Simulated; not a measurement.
Species: Yb IV. Configuration: [Xe] 4f13 (the NIST ground configuration).

Calculated with a radial shooting solver on a logarithmic mesh with Libxc functionals: Dirac Kohn-Sham, AM05, spin-unpolarised, spherical densities, finite nucleus; open shells fill j = l - 1/2 first; Fermi nuclear charge, rms radius 5.3108 fm.

Energy parts (eV):
| part | energy |
|---|---|
| total | -382709.76 |
| kinetic | 424962.99 |
| electron-nucleus | -948288.09 |
| Hartree | 148375.77 |
| exchange-correlation | -7760.43 |

Orbitals (lengths in bohr, moments of r in powers of bohr):
orbital  occ.  eigenvalue (eV)   <1/r>
1s1/2       2        -61133.06   80.56
2s1/2       2        -10381.08   19.45
2p1/2       2        -9906.656   19.43
2p3/2       4        -8861.087   16.68
3s1/2       2        -2365.940   7.127
3p1/2       2        -2156.036   7.047
3p3/2       4        -1934.177   6.341
3d3/2       4        -1575.701   6.232
3d5/2       6        -1527.187   6.061
4s1/2       2        -492.1986   2.988
4p1/2       2        -407.2245   2.879
4p3/2       4        -356.7277   2.632
4d3/2       4        -216.6722   2.412
4d5/2       6        -207.4549   2.352
4f5/2       6         -36.7827   1.807
4f7/2       7         -35.3834   1.779
5s1/2       2         -85.6672   1.128
5p1/2       2         -61.9160   1.001
5p3/2       4         -55.1999  0.9179

The highest occupied level is 4f7/2 at -35.383 eV. For comparison, the ionisation energy in NIST's Atomic Spectra Database is 43.61 eV (semi-empirical). In exact Kohn-Sham theory the highest level is minus the ionisation energy, but local and semilocal functionals leave it too shallow, through self-interaction and a potential that decays too fast; potentials with the right tail come closer. The electron density at the nucleus is 1.024e+06 e/bohr^3. The density falls to 0.001 e/bohr^3 at r = 3.08 bohr.

Beside tabulated values, note that spin-unpolarised runs miss the spin-polarisation part of the exchange energy of open shells.

The run behind this needed 0.14 s of wall time on one thread (processor not recorded).
